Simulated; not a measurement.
All-electron atom: Pa57+ in [Ar] 3d10 4s2 4p4 (the NIST ground configuration). Method: Dirac Kohn-Sham, LB94 model potential, spin-unpolarised, spherical densities, finite nucleus; open shells fill j = l - 1/2 first; Fermi nuclear charge, rms radius 5.6995 fm; computed with a radial shooting solver on a logarithmic mesh with Libxc functionals.

Normalised radial functions P(r) = r R(r) (large component), r in bohr:

| r | 3p3/2 | 3d5/2 | 4p1/2 |
|---|---|---|---|
| 0.001611 | 0.0277 | 0.0002 | 0.0893 |
| 0.002031 | 0.0421 | 0.0004 | 0.1123 |
| 0.002582 | 0.0646 | 0.0009 | 0.1432 |
| 0.003283 | 0.0983 | 0.0017 | 0.1837 |
| 0.004173 | 0.1482 | 0.0034 | 0.2364 |
| 0.005263 | 0.2182 | 0.0065 | 0.3022 |
| 0.00669 | 0.3209 | 0.0125 | 0.3885 |
| 0.008505 | 0.4631 | 0.0239 | 0.4953 |
| 0.01073 | 0.6452 | 0.0442 | 0.6168 |
| 0.01363 | 0.8814 | 0.0821 | 0.7541 |
| 0.01733 | 1.1550 | 0.1489 | 0.8845 |
| 0.02204 | 1.4312 | 0.2628 | 0.9729 |
| 0.02779 | 1.6352 | 0.4404 | 0.9679 |
| 0.03533 | 1.6756 | 0.7202 | 0.8044 |
| 0.04491 | 1.4126 | 1.1164 | 0.4249 |
| 0.05664 | 0.7735 | 1.6010 | -0.1449 |
| 0.072 | -0.2706 | 2.1438 | -0.8237 |
| 0.09153 | -1.4875 | 2.5946 | -1.3189 |
| 0.1164 | -2.4673 | 2.7745 | -1.2750 |
| 0.1467 | -2.7974 | 2.5608 | -0.5249 |
| 0.1865 | -2.3752 | 1.9555 | 0.7668 |
| 0.2371 | -1.4848 | 1.1763 | 1.8981 |
| 0.2991 | -0.6768 | 0.5419 | 2.1842 |
| 0.3802 | -0.1991 | 0.1682 | 1.5970 |
| 0.4833 | -0.0349 | 0.0324 | 0.7384 |
| 0.6144 | -0.0032 | 0.0034 | 0.2019 |
| 0.7748 | -0.0001 | 0.0002 | 0.0315 |
| 0.985 | 0.0000 | 0.0000 | 0.0021 |

3p3/2: eigenvalue -7238.5 eV, 1 radial node at r = 0.0681 bohr, <r> = 0.155 bohr, 90 % of the charge inside 0.231 bohr. 3d5/2: eigenvalue -6550.1 eV, 0 radial nodes, <r> = 0.139 bohr, 90 % of the charge inside 0.213 bohr. 4p1/2: eigenvalue -3941.0 eV, 2 radial nodes at r = 0.0537, 0.163 bohr, <r> = 0.288 bohr, 90 % of the charge inside 0.413 bohr.

Time and hardware: the calculation behind this took 0.09 s of wall time on one thread (processor not recorded).
